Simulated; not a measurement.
`BCS[SiH](F)Cl` + H–F → `F[SiH](F)Cl` + `BCS` at 700 K and 1 bar (ligand exchange at the Si–S bond).

Computed with an electronic-structure code on PBE0-D4/def2-TZVP structures; ΔE is electronic, products minus reactants. CCSD(T)/CBS adds triple-zeta CCSD(T) − MP2 to the extrapolated MP2 energy (def2 sets, frozen cores). This one scheme is used for every species. Each species was taken in one conformer, which may not be the lowest. Close contacts that the SMILES don't draw, and that count in the energies: S···B 2.11 Å in `BCS[SiH](F)Cl`.

```
        species  CCSD(T)/CBS energy (Eh)  H − E (kJ/mol)  S (J/(mol·K))
`BCS[SiH](F)Cl`              -1312.41493           259.8          507.9
            H–F               -100.39570            45.2          198.5
  `F[SiH](F)Cl`               -949.23245            91.4          368.2
          `BCS`               -463.59975           203.5          385.6
```

H − E and S are ideal-gas, rigid-rotor, harmonic terms from PBE0-D4/def2-TZVP, for one conformer and one mirror image of each species. 1 Eh = 2625.50 kJ/mol, R = 8.31446 J/(mol·K).

Task: By hand: ΔE, ΔH, ΔS and ΔG.

Result: ΔE = (-949.23245) + (-463.59975) − (-1312.41493) − (-100.39570) = -0.02157 Eh = -56.6 kJ/mol. Δ(H − E) = 91.4 + 203.5 − 259.8 − 45.2 = -10.1, so ΔH = -66.7 kJ/mol. ΔS = 368.2 + 385.6 − 507.9 − 198.5 = 47.4 J/(mol·K). ΔG = -66.7 − 700 × (47.4)/1000 = -99.9 kJ/mol.

Task: By hand: the equilibrium constant, and the temperature at which ΔG would vanish if ΔH and ΔS stayed fixed.

Result: log₁₀ K = −ΔG/(RT ln 10) = 7.5. ΔH and −TΔS have one sign here, so there is no such temperature.

TΔS isn't small against ΔH here. A doubt of 5 kJ/mol in ΔE shifts log₁₀ K by 0.4 here. Other conformers and mirror images would add mixing entropy, several J/(mol·K) or more a flexible species. These are equilibria of isolated gas molecules and say nothing of rates. Largest T1 diagnostic: 0.012 (customary marks: 0.02 for closed shells, 0.045 for open ones).

Wall times of runs on species here (2 to 11 atoms): PBE0-D4/def2-TZVP relaxation (4 runs), 0.76 to 80 s each; PBE0-D4/def2-TZVP vibrational analysis (4 runs), 1.2 s to 4.2 min each. They ran on 2 to 4 threads of Arm Neoverse V1 (where recorded). Some hosts were shared with other jobs. The program was a development build.
